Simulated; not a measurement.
Results of a calculation; reference values are marked as such.
Lr98+, configuration [He] 2s2 2p1 (the NIST ground configuration). Level of theory: Dirac Kohn-Sham, relativistic LDA (MacDonald-Vosko exchange, VWN5 correlation), spin-unpolarised, spherical densities, finite nucleus; open shells fill j = l - 1/2 first; Fermi nuclear charge, rms radius 5.95 fm (estimated from 0.836 A^(1/3) + 0.57 fm) (a radial shooting solver on a logarithmic mesh with Libxc functionals).

Normalised radial functions P(r) = r R(r) (large component), r in bohr:

r	1s1/2	2s1/2	2p1/2
0.0008561	3.4118	1.5074	0.3308
0.0009349	3.5908	1.5825	0.3555
0.001029	3.7932	1.6665	0.3847
0.001124	3.9851	1.7453	0.4137
0.001237	4.2010	1.8328	0.4481
0.001351	4.4044	1.9138	0.4824
0.001487	4.6315	2.0028	0.5232
0.001637	4.8634	2.0914	0.5677
0.001787	5.0790	2.1717	0.6124
0.001967	5.3164	2.2572	0.6655
0.002148	5.5346	2.3327	0.7188
0.002365	5.7716	2.4105	0.7824
0.002603	6.0051	2.4819	0.8523
0.002842	6.2141	2.5401	0.9224
0.003129	6.4337	2.5938	1.0061
0.003417	6.6247	2.6320	1.0900
0.003761	6.8185	2.6591	1.1901
0.00414	6.9932	2.6681	1.2998
0.004521	7.1329	2.6578	1.4094
0.004976	7.2588	2.6233	1.5396
0.005434	7.3461	2.5671	1.6691
0.005981	7.4062	2.4758	1.8219
0.006531	7.4252	2.3614	1.9730
0.00719	7.4024	2.1999	2.1498
0.007914	7.3301	1.9969	2.3391
0.008642	7.2174	1.7718	2.5231
0.009513	7.0416	1.4817	2.7344
0.01039	6.8307	1.1739	2.9364
0.01143	6.5463	0.7926	3.1637
0.01259	6.2071	0.3653	3.3953
0.01374	5.8508	-0.0638	3.6080
0.01513	5.4181	-0.5674	3.8360
0.01652	4.9874	-1.0546	4.0364
0.01819	4.4894	-1.6039	4.2391
0.01986	4.0163	-2.1125	4.4040
0.02186	3.4941	-2.6578	4.5534
0.02406	2.9782	-3.1754	4.6623
0.02628	2.5223	-3.6084	4.7193
0.02892	2.0551	-4.0165	4.7270
0.03158	1.6635	-4.3151	4.6785
0.03477	1.2839	-4.5419	4.5605
0.03827	0.9592	-4.6520	4.3726
0.04179	0.7117	-4.6430	4.1401
0.046	0.4950	-4.5118	3.8256
0.05023	0.3417	-4.2856	3.4893
0.05529	0.2180	-3.9366	3.0826
0.06086	0.1321	-3.5025	2.6505
0.06646	0.0794	-3.0542	2.2480
0.07316	0.0430	-2.5396	1.8199
0.07989	0.0230	-2.0715	1.4528
0.08794	0.0109	-1.5923	1.0937
0.09603	0.0051	-1.2013	0.8114
0.1057	0.0020	-0.8418	0.5595
0.1164	0.0007	-0.5584	0.3661
0.1271	0.0003	-0.3637	0.2358
0.1399	0.0001	-0.2139	0.1373
0.1527	0.0000	-0.1236	0.0787
0.1681	0.0000	-0.0630	0.0398

1s1/2: eigenvalue -166407 eV, 0 radial nodes, <r> = 0.0115 bohr, 90 % of the charge inside 0.0215 bohr. 2s1/2: eigenvalue -42335 eV, 1 radial node at r = 0.0136 bohr, <r> = 0.0459 bohr, 90 % of the charge inside 0.0732 bohr. 2p1/2: eigenvalue -41952 eV, 0 radial nodes, <r> = 0.0362 bohr, 90 % of the charge inside 0.0621 bohr.

The run behind this took 0.02 s of wall time on one thread (processor not recorded).
